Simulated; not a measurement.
Results of a calculation; reference values are marked as such.
Species: Lu3+. Configuration: [Xe] 4f14 (the NIST ground configuration).

Level of theory: Dirac Kohn-Sham, PBE, spin-unpolarised, spherical densities, point nucleus (a radial shooting solver on a logarithmic mesh with Libxc functionals).

Energy parts (hartree):
part                       energy
total                 -14579.5964
kinetic                16255.9205
electron-nucleus      -36194.9593
Hartree                 5660.9264
exchange-correlation    -301.4840

Orbitals (lengths in bohr, moments of r in powers of bohr):
orbital  occ.  eigenvalue (hartree)      <r^2>      <r>   <1/r>  small-component weight
1s1/2       2             -2322.236  0.0005120  0.01932   82.25                7.12e-02
2s1/2       2             -395.8583   0.007859  0.08123   19.89                1.60e-02
2p1/2       2             -377.8346   0.005641  0.06740   19.86                1.61e-02
2p3/2       4             -336.7626   0.006850  0.07502   16.96                1.46e-02
3s1/2       2             -90.45727    0.05157   0.2121   7.294                5.22e-03
3p1/2       2             -82.49416    0.04753   0.2020   7.208                5.16e-03
3p3/2       4             -73.73328    0.05423   0.2162   6.463                4.75e-03
3d3/2       4             -60.23642    0.04236   0.1898   6.353                4.63e-03
3d5/2       6             -58.32391    0.04421   0.1942   6.173                4.52e-03
4s1/2       2             -18.78823     0.2581   0.4779   3.054                1.69e-03
4p1/2       2             -15.54730     0.2681   0.4851   2.943                1.61e-03
4p3/2       4             -13.55500     0.3052   0.5177   2.683                1.45e-03
4d3/2       4              -8.23209     0.3401   0.5411   2.461                1.26e-03
4d5/2       6              -7.86853     0.3547   0.5526   2.398                1.22e-03
4f5/2       6              -1.35957     0.6584   0.7092   1.850                7.79e-04
4f7/2       8              -1.30340     0.6879   0.7234   1.819                7.58e-04
5s1/2       2              -3.21702      1.531    1.167   1.146                3.48e-04
5p1/2       2              -2.31490      1.914    1.299   1.016                2.79e-04
5p3/2       4              -2.05488      2.228    1.402  0.9286                2.40e-04
5d3/2       0              -0.93416      4.687    2.012  0.6335                1.13e-04
5d5/2       0              -0.91256      4.899    2.058  0.6176                1.08e-04
6s1/2       0              -0.90096      9.091    2.858  0.4469                6.70e-05

The highest occupied level is 4f7/2 at -35.467 eV. For comparison, the ionisation energy in NIST's Atomic Spectra Database is 45.25 eV (semi-empirical). In exact Kohn-Sham theory the highest level is minus the ionisation energy, but local and semilocal functionals leave it too shallow, through self-interaction and a potential that decays too fast; potentials with the right tail come closer. The density falls to 0.001 e/bohr^3 at r = 3.06 bohr. Summed over all electrons, <r^2> = 31.92 bohr^2, which gives a Langevin (diamagnetic) susceptibility term of -25.3 x 10^-6 cm^3/mol.

Run time: the run behind this needed 0.25 s of wall time on one thread of Arm Neoverse N1. The host was shared with other jobs, which can slow a run.
